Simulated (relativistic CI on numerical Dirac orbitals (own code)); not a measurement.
Radial Dirac CI calculation of Er.

Command:

```sh
python run_levels.py task.json out
```

Input:

```
atom Er  Z=68  charge=0  electrons=68
nucleus A=166  rms_radius_fm=5.2516
hamiltonian dirac-coulomb  breit=on  qed=off  c_scale=1
orbitals kli  potential=per-configuration
slater_scale 1.2
correlation none
mixing on
grid step=0.0125 r_max=485.4
scf mixing=0.4 start=green max_iterations=150 tolerance=2e-08 node_fill=0.05
configurations
  [Xe] 4f12 6s2
  [Xe] 4f12 6s 6p
  [Xe] 4f11 6s2 6p
  [Xe] 4f12 6s 7p
  [Xe] 4f12 7s2
end
```

Output:

```
SCF 1: [Xe] 4f12 6s2
 iter      energy (Ha)   residual   last orbital (Ha)
    1    -13081.835602   2.11e+00     -0.27189
    2    -13071.061654   4.77e+00     -0.18865
    3    -13090.748516   1.02e+00     -0.35672
    4    -13091.915202   5.86e-01     -0.34081
    5    -13092.077130   4.32e-01     -0.27690
    6    -13092.170642   1.53e-01     -0.24464
    7    -13092.172948   7.84e-02     -0.22224
    8    -13092.174848   2.03e-01     -0.19012
    9    -13092.174918   1.99e-01     -0.19523
   10    -13092.174580   1.92e-01     -0.20235
   11    -13092.169720   2.17e-01     -0.19112
   12    -13092.170926   2.18e-01     -0.18717
   13    -13092.171020   2.18e-01     -0.18700
   14    -13092.171427   2.15e-01     -0.18763
   15    -13092.170619   2.09e-01     -0.19366
   16    -13092.130485   3.00e-01     -0.47467
   17    -13092.149934   1.62e-01     -0.31024
   18    -13092.142664   1.72e-01     -0.32189
   19    -13092.150678   1.41e-01     -0.30960
   20    -13092.157889   1.17e-01     -0.29965
   21    -13092.172840   1.20e-01     -0.27469
   22    -13092.172781   1.81e-01     -0.21451
   23    -13092.172432   1.77e-01     -0.21901
   24    -13092.171941   1.70e-01     -0.23125
   25    -13092.171610   1.52e-01     -0.25848
   26    -13092.169198   1.17e-01     -0.32259
   27    -13092.171216   1.90e-01     -0.21546
   28    -13092.169700   1.89e-01     -0.22457
   29    -13092.172762   1.00e-01     -0.32394
   30    -13092.174078   2.02e-02     -0.48804
   31    -13092.169756   1.56e-02     -0.49017
   32    -13092.170772   1.19e-02     -0.48977
   33    -13092.171270   4.54e-03     -0.48772
   34    -13092.170860   4.09e-03     -0.48658
   35    -13092.170775   4.06e-03     -0.48664
   36    -13092.170935   2.58e-03     -0.48698
   37    -13092.171808   9.27e-04     -0.48618
   38    -13092.171736   1.11e-04     -0.48614
   39    -13092.171728   9.46e-05     -0.48616
   40    -13092.171705   1.64e-05     -0.48620
   41    -13092.171707   5.65e-06     -0.48619
   42    -13092.171709   2.38e-06     -0.48619
   43    -13092.171709   7.24e-07     -0.48619
   44    -13092.171709   2.75e-07     -0.48619
   45    -13092.171709   1.13e-07     -0.48619
   46    -13092.171709   5.95e-08     -0.48619
   47    -13092.171709   2.80e-08     -0.48619
   48    -13092.171709   3.66e-09     -0.48619
SCF 2: [Xe] 4f12 6s 6p
 iter      energy (Ha)   residual   last orbital (Ha)
    1    -13081.898223   2.07e+00     -0.12839
    2    -13091.063504   7.08e-01     -0.10739
    3    -13091.827298   3.40e-01     -0.16946
    4    -13092.035961   1.87e-01     -0.15807
    5    -13092.113538   7.27e-02     -0.13302
    6    -13092.103300   1.40e-02     -0.12768
    7    -13092.108543   1.53e-02     -0.12140
    8    -13092.107248   3.09e-03     -0.11913
    9    -13092.107090   1.89e-03     -0.11859
   10    -13092.107057   4.53e-04     -0.11726
      ... 33 steps not shown
SCF 5: [Xe] 4f12 7s2
 iter      energy (Ha)   residual   last orbital (Ha)
    1    -13081.826898   1.97e+00     -0.08119
    2    -13090.940604   4.57e-01     -0.07712
    3    -13091.637803   3.02e-01     -0.08317
    4    -13091.792216   1.74e-01     -0.08607
    5    -13091.862245   3.01e-02     -0.08744
    6    -13091.859435   7.09e-03     -0.08692
    7    -13091.859073   5.33e-03     -0.08661
    8    -13091.857752   3.95e-03     -0.08652
    9    -13091.858366   1.18e-04     -0.08654
   10    -13091.858357   6.18e-05     -0.08655
   11    -13091.858348   3.90e-06     -0.08654
   12    -13091.858347   9.05e-07     -0.08654
   13    -13091.858348   3.37e-07     -0.08654
   14    -13091.858347   3.49e-08     -0.08654
   15    -13091.858347   1.96e-08     -0.08654
orbital energies (Ha): 4d3/2 -6.6188  4d5/2 -6.3330  5s -2.2442  5p1/2 -1.4493  5p3/2 -1.2533  4f5/2 -0.5051  4f7/2 -0.4655  6s -0.4862
configuration averages (Ha): Dirac-Coulomb, Breit, QED
  4f12 6s2                    -13092.171709   12.784095    0.000000
  4f12 6s 6p                  -13092.107043   12.784041    0.000000
  4f11 6s2 6p                 -13092.129357   12.787840    0.000000
  4f12 6s 7p                  -13092.038919   12.783959    0.000000
  4f12 7s2                    -13091.858347   12.783757    0.000000
levels: no., configuration, term, J, E (cm-1), weight
   1 4f11 6s2 6p            5H   7                0.0  0.73
   2 4f11 6s2 6p            3K   8              266.2  0.49
   3 4f11 6s2 6p            5K   9             2602.5  0.98
   4 4f11 6s2 6p            5I   8             3082.0  0.68
   5 4f11 6s2 6p            3H   6             3241.0  0.68
   6 4f11 6s2 6p            3I   7             3316.3  0.59
   7 4f11 6s2 6p            5H   6             6618.4  0.42
   8 4f11 6s2 6p            5K   7             6641.3  0.43
   9 4f11 6s2 6p            5K   8             9123.6  0.75
  10 4f11 6s2 6p            5H   5             9379.0  0.57
  11 4f11 6s2 6p            5I   7             9512.4  0.60
  12 4f11 6s2 6p            3I   6             9537.0  0.33
  13 4f11 6s2 6p            5K   6            10912.5  0.52
  14 4f11 6s2 6p            3H   5            11019.3  0.53
lowest total energy -13079.573443 Ha
end: converged
```

Against the reference input this run has: QED terms off, Slater scale 1.2, end of the grid at 485.4 bohr. The reference run ends at -13070.927756 Ha with Breit and QED terms.

With so few configurations and no correlation the model can put configurations in the wrong order; the tabulated ground configuration is [Xe] 4f12 6s2. Terms and fine structure of an open d or f shell near neutrality can be off by tens of per cent either way. Levels that differ in their count of f electrons can be misplaced by tens of thousands of cm⁻¹.
